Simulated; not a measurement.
Reactions of C2H7FN2Si, SMILES `C=C[Si](N)(N)F`.

Computed with an electronic-structure code on PBE0-D4/def2-TZVP structures; ΔE is electronic, products minus reactants. CCSD(T)/CBS adds triple-zeta CCSD(T) − MP2 to the extrapolated MP2 energy (def2 sets, frozen cores). This one scheme is used for every species. DFT in def2-TZVPP. B3LYP here is the variant with VWN-RPA as its local correlation; programs differ in this. Each species was taken in one conformer, which may not be the lowest.

| reaction | B3LYP-D4 (eV) |
| --- | --- |
| `C=C[Si](N)(N)F` + `COCOC=O` → `C=C[Si](N)(F)OC` + `NCOC=O` | -0.51 |
| `C=C[Si](N)(N)F` + H₂ → `N[SiH](N)F` + `C=C` | -0.12 |
| `C=C[Si](N)(N)F` → `NC/C(F)=N/[SiH3]` | 3.63 |
| `C=C[Si](N)(N)F` + `O[SiH3]` → `C=C[Si](N)(F)O[SiH3]` + NH₃ | -0.67 |
| `C=C[Si](N)(N)F` + `C=N` → `C=N[Si](N)(N)F` + `C=C` | -0.49 |
| `C=C[Si](N)(N)F` → `C=NC(F)[SiH2]N` | 3.77 |
| `C=C[Si](N)(N)F` + H–F → `N[Si](N)(F)F` + `C=C` | -1.62 |
| `C=C[Si](N)(N)F` + NH₃ → `N[Si](N)(N)F` + `C=C` | -0.59 |
| `C=C[Si](N)(N)F` + HCl → `N[Si](N)(F)Cl` + `C=C` | -1.07 |
| `C=C[Si](N)(N)F` → `C[C@@]1(F)N[Si@@H]1N` | 3.39 |

Problem. Give the CCSD(T)/CBS values in the same order. (Best estimate.)

Solution. The program gave: -0.49, -0.12, 3.88, -0.65, -0.46, 4.00, -1.59, -0.59, -1.06, 3.49 eV.

Largest T1 diagnostic: 0.015, for `NCOC=O`.

Wall times of runs on species here: PBE0-D4/def2-TZVP relaxation (20 runs), 0.15 s to 2.5 min each. They ran on 2 to 4 threads of various AMD EPYC, Arm Neoverse and Intel Xeon processors (where recorded), plus one NVIDIA H100 GPU for 6 of the runs. Some shared hosts and GPUs; development build.
